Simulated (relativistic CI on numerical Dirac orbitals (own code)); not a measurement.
## Radial parameters of Rn3+

Computed by Dirac-Coulomb-Breit CI, KLI orbitals optimised for each configuration, model QED (radiative potential, 1s self-energy scaled to tabulated hydrogen-like ionisation energies), valence Slater integrals scaled by 0.85, P86 correlation energy added to each configuration (own radial code, finite nucleus).

Slater integrals F^k, G^k are unscaled and averaged over j, outside the closed core [Xe] 4f14 5d10; ζ comes from projecting the Hamiltonian with its Breit term on Σ l·s of the shell.

- 6s2 6p3: F^2(6p,6p) = 49730, ζ(6p) = 25789 cm⁻¹; <r>(6p) = 2.173, <r^2>(6p) = 5.291 (bohr units).
- 6s 6p4: F^2(6p,6p) = 49919, G^1(6s,6p) = 62548, ζ(6p) = 25540 cm⁻¹; <r>(6s) = 1.781, <r^2>(6s) = 3.541, <r>(6p) = 2.163, <r^2>(6p) = 5.245 (bohr units).
- 6s2 6p2 6d: F^2(6p,6p) = 50101, ζ(6p) = 26853, F^2(6p,6d) = 34824, G^1(6p,6d) = 36282, G^3(6p,6d) = 23132, ζ(6d) = 1194.4 cm⁻¹; <r>(6p) = 2.153, <r^2>(6p) = 5.199, <r>(6d) = 3.109, <r^2>(6d) = 10.85 (bohr units).

In this model ζ of a weakly bound d, f or g electron outside closed shells comes out too small, for d by up to a factor of two or three and at times with the wrong sign; that of an outer p electron is too small as well.

For a near-neutral ion this model can misplace configurations by up to about 10,000 cm⁻¹ (more where the count of f electrons changes) and terms by 10 to 25 % of their spread. Rates follow the energies as ν³ (E1, M1) or ν⁵ (E2), so they and the lifetimes can be off by large factors. The fine structure of a lone outer electron comes out too small, for d and f at times inverted, and misplaced configurations move strength between like terms.

Averages of the first 10 configurations, taken without configuration mixing, which lowers the lowest level and can move excited configurations by several eV; other configurations of the list can lie among them:

```json
{"Configuration": "6s2 6p3", "Parity": "odd", "States": "20", "Average energy above the lowest level (eV)": "5.4"}
{"Configuration": "6s 6p4", "Parity": "even", "States": "30", "Average energy above the lowest level (eV)": "22.4"}
{"Configuration": "6s2 6p2 6d", "Parity": "even", "States": "150", "Average energy above the lowest level (eV)": "22.9"}
{"Configuration": "6p5", "Parity": "odd", "States": "6", "Average energy above the lowest level (eV)": "41.9"}
{"Configuration": "6s2 6p2 6f", "Parity": "odd", "States": "210", "Average energy above the lowest level (eV)": "34.3"}
{"Configuration": "6s2 6p2 7s", "Parity": "even", "States": "30", "Average energy above the lowest level (eV)": "23.1"}
{"Configuration": "6s 6p3 6d", "Parity": "odd", "States": "400", "Average energy above the lowest level (eV)": "39.3"}
{"Configuration": "6s2 6p2 7p", "Parity": "odd", "States": "90", "Average energy above the lowest level (eV)": "27.6"}
{"Configuration": "6s2 6p2 5f", "Parity": "odd", "States": "210", "Average energy above the lowest level (eV)": "27.0"}
{"Configuration": "6s2 6p2 8s", "Parity": "even", "States": "30", "Average energy above the lowest level (eV)": "32.9"}
```

Time and hardware: the calculation behind this took 2 s of wall time on one thread of Intel Xeon 6975P-C (Granite Rapids). The host was shared with other jobs, which can slow a run.
